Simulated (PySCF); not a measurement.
## Two-component Hartree-Fock for Hs⁷¹⁺ (hassium, charge +71)

Start: [Kr] 4d1; 4d3/2 filled at m_j = +3/2. Calculated with PySCF 2.14 in an even-tempered Gaussian basis (15 s from 15 bohr⁻², ratio 2.8; 14 p from 19 bohr⁻², ratio 2.8; 9 d from 19 bohr⁻², ratio 2.8; 3 f from 68 bohr⁻², ratio 3): generalised Hartree-Fock with the X2C-1e Hamiltonian and a Gaussian nucleus; one run each with spin-orbit coupling (SO) switched off, then screened by Boettger's factors.

```
spinor shell  electrons  ε, spin-free (eV)  ε, screened SO (eV)  weight of nominal j (screened SO)  rms radius, screened SO (bohr)
       1s1/2          2          -179054.8            -178811.2                              1.000                          0.0116
       2s1/2          2           -39730.5             -39648.8                              1.000                          0.0475
       2p1/2          2           -31845.9             -38609.9                              1.000                          0.0390
       2p3/2          4           -31845.9             -29788.3                              1.000                          0.0508
       3s1/2          2           -13878.8             -13849.5                              1.000                           0.121
       3p1/2          2           -11713.0             -13385.4                              1.000                           0.114
       3p3/2          4           -11713.0             -11175.2                              1.000                           0.136
       3d3/2          4           -10272.9             -10504.4                              1.000                           0.116
       3d5/2          6           -10272.9             -10099.3                              1.000                           0.122
       4s1/2          2            -6551.4              -6541.0                              1.000                           0.254
       4p1/2          2            -5774.9              -6342.3                              1.000                           0.246
       4p3/2          4            -5774.9              -5588.5                              1.000                           0.276
       4d3/2          1            -5227.8              -5308.3                              1.000                           0.262
```

| quantity | spin-free | screened SO |
| --- | --- | --- |
| E (hartree) | -37923.56099 | -38203.33474 |
| M_J | 3/2 | 3/2 |
| ⟨J²⟩ | 4.109 | 3.750 |
| ⟨L²⟩ | 6.000 | 6.480 |
| ⟨S²⟩ | 0.750 | 1.229 |

Each row is a mean over spinors that exchange with the open shell spreads, by up to 21.773 eV (4p1/2).

Breit and QED terms are absent; they matter most for the inner s and p1/2 levels.

Densities and radii are taken from the X2C orbitals without a picture-change correction, which distorts them close to the nucleus.

Without spin-orbit coupling the j labels of p, d and f shells carry no meaning; the spin-free column gives the mean over the occupied spinors of each nl shell, and its ⟨J²⟩ belongs to a mixture of degenerate components.
